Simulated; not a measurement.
`[CH3][Al]([NH2])[OH]` at its PBE0-D4/def2-TZVP geometry, where that method's forces vanish. Total charge 0; spin multiplicity 1.

```xyz
10

C     0.4320   -1.5270    0.4695
Al   -0.2665    0.1389   -0.2393
N     0.4091    1.7076    0.2286
O    -1.5652    0.0610   -1.3347
H     0.7174   -2.2067   -0.3383
H    -0.3246   -2.0464    1.0649
H     1.3079   -1.3744    1.1049
H     1.1770    1.8180    0.8706
H     0.0980    2.6097   -0.0917
H    -1.9851    0.8192   -1.7345
```

What forces (eV/Å) does PBE-D4/def2-TZVPP give on these atoms? (Estimate.)

Computed: 
```
C1  -0.024  0.051 -0.025
Al2  0.129 -0.084  0.119
N3  -0.040 -0.115 -0.028
O4  -0.104 -0.397 -0.064
H5   0.057 -0.130 -0.146
H6  -0.137 -0.099  0.111
H7   0.162  0.026  0.116
H8   0.267  0.062  0.222
H9  -0.094  0.325 -0.101
H10 -0.215  0.362 -0.204
```

Wall-clock times of runs on this molecule (10 atoms): PBE-D4/def2-TZVPP single point, 2.7 s; PBE0-D4/def2-TZVP vibrational analysis, 2.2 min. They ran on 2 threads (processor not recorded). The program was a development build.
